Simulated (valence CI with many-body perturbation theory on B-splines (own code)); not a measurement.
## No21+: calculated level list

Calculated by relativistic CI+MBPT: three valence electrons over a frozen Dirac-Fock core [Xe] 4f14 5d10, radial functions for each j: 7 s, 7 p, 7 d, 7 f, 4 g, 2 h, with the one-electron correlation potential Σ1, the two-electron term Σ2, the three-electron term Σ3, Breit, model QED; selected CI, second order for the rest, scaled by the run's own slope (own B-spline code, finite nucleus).

No measured levels were compared; by estimate terms of the open shell hold to a few per cent of their energy, and close levels can change places; configurations with another count of f electrons can be misplaced by thousands of cm⁻¹. Excitations out of the core, of the other parity, are not computed and may begin above about 123 eV (a cautious bound); beyond it only levels of the ground parity were kept, without lifetimes.

Levels 136 to 180 of 199, with energies above the lowest level, (5f5/2 6s^2) J=5/2. "Leading %" is the weight of the configuration and term that name the level; weights of strongly mixed levels are sums over their largest components and can fall short. In the jj column 3d3/2^4 stands for four electrons in 3d with j = 3/2. Lifetimes count E1, E2, E3, M1 and M2 decay at the calculated energies, and are blank where another channel may lead or the interval is too uncertain; long ones can be off by a factor of two.

```
No.  Configuration  Term     J  E (cm⁻¹)  Leading %  Lifetime  Second component                Leading jj
136         5f2 6p   2G°   7/2    752040         35   10.7 ps   30 % 5f2 6p 2F°  5f5/2 5f7/2 6p3/2 (93 %)
137         5f2 6p   2F°   5/2    753330         34   10.5 ps   27 % 5f2 6p 4D°  5f5/2 5f7/2 6p3/2 (98 %)
138         5f2 6p   4G°   9/2    753420         30   10.6 ps   25 % 5f2 6p 4F°  5f5/2 5f7/2 6p3/2 (98 %)
139         5f2 6p   2G°   9/2    756910         51   10.9 ps   27 % 5f2 6p 4G°  5f5/2 5f7/2 6p3/2 (95 %)
140         5f2 6p   2F°   5/2    757590         45   10.9 ps   16 % 5f2 6p 2D°  5f5/2 5f7/2 6p3/2 (88 %)
141         5f2 6p   4S°   3/2    760790         36   10.5 ps   31 % 5f2 6p 4P°      5f5/2^2 6p3/2 (52 %)
142         5f2 6p   2S°   1/2    762020         37   10.7 ps   24 % 5f2 6p 4P°  5f5/2 5f7/2 6p3/2 (96 %)
143         5f2 6p   2G°   7/2    762720         35   10.5 ps   27 % 5f2 6p 4F°  5f5/2 5f7/2 6p3/2 (94 %)
144         6s 6p2    2D   5/2    762760         59    294 ps    39 % 6s 6p2 4P     6s 6p1/2 6p3/2 (97 %)
145         5f2 6p   2H°  11/2    764970         42   10.6 ps   21 % 5f2 6p 2I°  5f5/2 5f7/2 6p3/2 (83 %)
146         5f2 6p   2I°  13/2    765320         63   10.9 ps   17 % 5f2 6p 4H°  5f5/2 5f7/2 6p3/2 (91 %)
147         5f2 6p   4I°  15/2    765420         82   10.9 ps   17 % 5f2 6p 2K°  5f5/2 5f7/2 6p3/2 (53 %)
148         5f2 6p   4D°   7/2    772430         46   10.7 ps   26 % 5f2 6p 2F°  5f5/2 5f7/2 6p3/2 (90 %)
149         5f2 6p   2P°   3/2    775890         41   10.7 ps   18 % 5f2 6p 2D°  5f5/2 5f7/2 6p3/2 (51 %)
150         5f2 6p   2G°   9/2    776410         52   10.7 ps   16 % 5f2 6p 4G°      5f7/2^2 6p3/2 (71 %)
151         5f2 6p   2I°  13/2    780200         51   10.9 ps   33 % 5f2 6p 4H°      5f7/2^2 6p3/2 (86 %)
152         5f2 6p   4D°   5/2    780880         44   10.6 ps   23 % 5f2 6p 2F°  5f5/2 5f7/2 6p3/2 (71 %)
153         5f2 6p   4P°   5/2    781310         37   10.5 ps   28 % 5f2 6p 2D°  5f5/2 5f7/2 6p3/2 (88 %)
154         5f2 6p   2H°  11/2    783680         52   10.9 ps   35 % 5f2 6p 4G°      5f7/2^2 6p3/2 (93 %)
155         5f2 6p   2D°   3/2    784970         53   10.9 ps   13 % 5f2 6p 4P°  5f5/2 5f7/2 6p3/2 (83 %)
156         5f2 6p   2D°   5/2    787230         39   10.6 ps   21 % 5f2 6p 2F°      5f7/2^2 6p3/2 (72 %)
157         5f2 6p   2G°   9/2    788020         38   10.7 ps   29 % 5f2 6p 2H°      5f7/2^2 6p3/2 (54 %)
158         5f2 6p   2P°   1/2    788430         50   10.6 ps   19 % 5f2 6p 4P°  5f5/2 5f7/2 6p3/2 (52 %)
159         6s 6p2    2D   3/2    788610         61   9.35 ps    34 % 6s 6p2 2P     6s 6p1/2 6p3/2 (96 %)
160         6s 6p2    2P   1/2    789230         70   5.69 ps    28 % 6s 6p2 4P     6s 6p1/2 6p3/2 (98 %)
161         5f2 6p   2H°  11/2    789530         45   10.6 ps   29 % 5f2 6p 2I°      5f7/2^2 6p3/2 (78 %)
162         5f2 6p   2F°   7/2    792040         55   10.8 ps   17 % 5f2 6p 4D°      5f7/2^2 6p3/2 (91 %)
163         5f2 6p   2K°  15/2    795150         82   11.0 ps   17 % 5f2 6p 4I°      5f7/2^2 6p3/2 (53 %)
164         5f2 6p   4D°   7/2    805140         46   10.7 ps   41 % 5f2 6p 2F°      5f7/2^2 6p3/2 (96 %)
165         5f2 6p   2P°   1/2    807050         81   11.0 ps    9 % 5f2 6p 4D°      5f7/2^2 6p3/2 (52 %)
166         5f2 6p   2H°   9/2    807290         63   10.4 ps   21 % 5f2 6p 2G°      5f7/2^2 6p3/2 (72 %)
167         5f2 6p   2P°   3/2    814310         52   10.9 ps   30 % 5f2 6p 2D°      5f7/2^2 6p3/2 (78 %)
168         5f2 6p   2D°   5/2    815050         53   10.8 ps   28 % 5f2 6p 4P°      5f7/2^2 6p3/2 (94 %)
169         5f2 6p   2P°   3/2    849530         82   10.7 ps    5 % 5f2 6p 4D°      5f7/2^2 6p3/2 (90 %)
170         5f 6p2   2G°   7/2    878930         53   10.8 ps   42 % 5f 6p2 4G°  5f5/2 6p1/2 6p3/2 (97 %)
171         5f 6p2   4G°   5/2    879320         47   8.46 ps   30 % 5f 6p2 2D°  5f5/2 6p1/2 6p3/2 (99 %)
172         5f 6p2   4F°   3/2    887900         60   8.26 ps   20 % 5f 6p2 4D°  5f5/2 6p1/2 6p3/2 (99 %)
173         5f 6p2   2H°   9/2    893500         51   13.2 ps   23 % 5f 6p2 2G°  5f5/2 6p1/2 6p3/2 (92 %)
174         5f 6p2   2F°   5/2    893620         61   13.1 ps   16 % 5f 6p2 4F°  5f5/2 6p1/2 6p3/2 (95 %)
175         5f 6p2   2F°   7/2    898540         31   10.0 ps   18 % 5f 6p2 2G°  5f5/2 6p1/2 6p3/2 (85 %)
176         5f 6p2   2D°   3/2    902640         55   12.5 ps   20 % 5f 6p2 4D°  5f5/2 6p1/2 6p3/2 (95 %)
177         5f 6p2   2P°   1/2    909130         58   12.0 ps   38 % 5f 6p2 4D°  5f5/2 6p1/2 6p3/2 (95 %)
178         5f 6p2   2G°   7/2    919200         42   8.69 ps   38 % 5f 6p2 4D°  5f7/2 6p1/2 6p3/2 (88 %)
179         5f 6p2   4F°   9/2    919360         44   8.70 ps   39 % 5f 6p2 4G°  5f7/2 6p1/2 6p3/2 (99 %)
180         5f 6p2   2D°   5/2    919520         48   9.99 ps   35 % 5f 6p2 4D°  5f7/2 6p1/2 6p3/2 (97 %)
```

Where two levels of one J and parity lie close, their mixing, g and order are uncertain.

The calculation behind this needed 2.7 min (wall time) on one thread of Intel Xeon at 2.3 GHz. The host was shared with other jobs, which can slow a run.
